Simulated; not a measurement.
A set of 12 reactions (ligand exchange), with CCSD(T)/CBS values in kJ/mol:

| reaction | ΔE |
| --- | --- |
| `[SiH3][SiH]1CC1` + `OC(O)(O)F` → `OC(O)(F)O[SiH3]` + `C1C[SiH2]1` | -75.4 |
| `[AlH2][CH2][SiH3]` + `[GeH3][SeH]` → `[SiH3][Se][GeH3]` + `[CH3][AlH2]` | -57.3 |
| `C=C=C[SiH](C)F` + CH₃OH → `CO[SiH](C)F` + `C=C=C` | -95.8 |
| `N#[C][GaH2]` + NH₃ → `[NH2][GaH2]` + `C#N` | -3.4 |
| `CO[SiH](Cl)[GeH3]` + `[NH2][GeH3]` → `[GeH3][NH][GeH3]` + `CO[SiH2]Cl` | -4.9 |
| `N[SiH](N)[SiH3]` + `O[Si]1(O)CO1` → `O[Si]1(O[SiH3])CO1` + `N[SiH2]N` | -111.0 |
| `[SiH]Br` + H₂S → `[SiH]S` + HBr | 7.6 |
| `CO[SiH2][BH][AlH2]` + `O[SiH](O)O` → `CO[SiH2]O[SiH](O)O` + `[BH2][AlH2]` | -141.6 |
| `O[SiH](F)[Si](O)(O)O` + `N[SiH3]` → `O[SiH](F)N[SiH3]` + `O[SiH](O)O` | -108.8 |
| `[F][Mg][SH]` + HCl → `[F][Mg][Cl]` + H₂S | -65.9 |
| `B[SiH2][InH2]` + `CCO` → `B[SiH2]OCC` + `[InH3]` | -20.3 |
| `C[O][Al]([NH2])[SiH3]` + `CB(O)S` → `CB(S)O[SiH3]` + `C[O][AlH][NH2]` | -75.7 |

Isolated molecules relaxed with PBE0-D4/def2-TZVP; ΔE leaves out vibrations. CCSD(T)/CBS adds triple-zeta CCSD(T) − MP2 to the extrapolated MP2 energy (def2 sets, frozen cores). This one scheme is used for every species. DFT in def2-TZVPP. B3LYP here is the variant with VWN-RPA as its local correlation; programs differ in this. def2 core potentials past Kr. For Br, Ga, Ge, In, Mg, Se outer-core shells are correlated without core-valence functions, which leaves a few kJ/mol of doubt a bond. Scalar relativity is left out up to krypton. One conformer a species, not always the lowest.

(1) Give the mean, mean absolute and largest difference (level minus CCSD(T)/CBS, kJ/mol) for: PBE-D4, r2SCAN-D4, PBE0-D4, B3LYP-D4, ωB97X-V, r2SCAN, PBE0, B3LYP, HF/def2-TZVPP, MP2/def2-TZVPP, SCS-MP2/def2-TZVPP, HF/def2-QZVPP, MP2/CBS(def2), CCSD/CBS(def2). (Estimate.)

The largest T1 diagnostic in the set is 0.016, for `[SiH]S` (customary mark 0.02).

CCSD(T)/CBS is a level of theory with its own doubt, and the functionals carry their triple-zeta basis error, so these figures describe this set and don't rank the functionals.

Answers

(1) Computed: 
```json
{"level": "PBE-D4", "mean": "16.2", "mean absolute": "17.3", "largest": "29.9"}
{"level": "r2SCAN-D4", "mean": "4.2", "mean absolute": "5.4", "largest": "9.2"}
{"level": "PBE0-D4", "mean": "10.5", "mean absolute": "11.3", "largest": "19.7"}
{"level": "B3LYP-D4", "mean": "0.0", "mean absolute": "3.2", "largest": "-12.6"}
{"level": "ωB97X-V", "mean": "-0.2", "mean absolute": "4.0", "largest": "-20.9"}
{"level": "r2SCAN", "mean": "4.2", "mean absolute": "5.4", "largest": "9.4"}
{"level": "PBE0", "mean": "10.7", "mean absolute": "11.3", "largest": "19.5"}
{"level": "B3LYP", "mean": "0.3", "mean absolute": "3.7", "largest": "-12.3"}
{"level": "HF/def2-TZVPP", "mean": "-17.9", "mean absolute": "22.4", "largest": "-81.3"}
{"level": "MP2/def2-TZVPP", "mean": "-3.0", "mean absolute": "4.4", "largest": "-8.9"}
{"level": "SCS-MP2/def2-TZVPP", "mean": "-6.3", "mean absolute": "7.4", "largest": "-15.9"}
{"level": "HF/def2-QZVPP", "mean": "-19.2", "mean absolute": "23.8", "largest": "-82.9"}
{"level": "MP2/CBS(def2)", "mean": "-3.0", "mean absolute": "4.7", "largest": "-9.4"}
{"level": "CCSD/CBS(def2)", "mean": "-2.5", "mean absolute": "3.2", "largest": "-12.1"}
```

Wall times of runs on species here (2 to 15 atoms): PBE-D4/def2-TZVPP single point (46 runs), 0.2 to 13 s each on 2 to 4 threads, plus one NVIDIA H100 GPU for 3 of the runs; B3LYP-D4/def2-TZVPP single point (46 runs), 0.25 to 20 s each on 2 to 4 threads, plus one NVIDIA H100 GPU for 3 of the runs; wB97X-V/def2-TZVPP single point (46 runs), 0.45 to 38 s each on 2 to 4 threads, plus one NVIDIA H100 GPU for 3 of the runs; PBE0-D4/def2-TZVP relaxation (46 runs), 0.6 s to 2.2 min each on 2 to 4 threads, plus one NVIDIA H100 GPU for 4 of the runs; CCSD(T)/def2-TZVPP single point (46 runs), 0.25 s to 12 min each on 2 to 4 threads, plus one NVIDIA H100 GPU for 6 of the runs; PBE0-D4/def2-TZVP vibrational analysis (35 runs), 1.5 s to 3.8 min each on 2 to 4 threads. They ran on various AMD EPYC, Arm Neoverse and Intel Xeon processors (where recorded). Some hosts and some GPUs were shared, and the program was a development build.
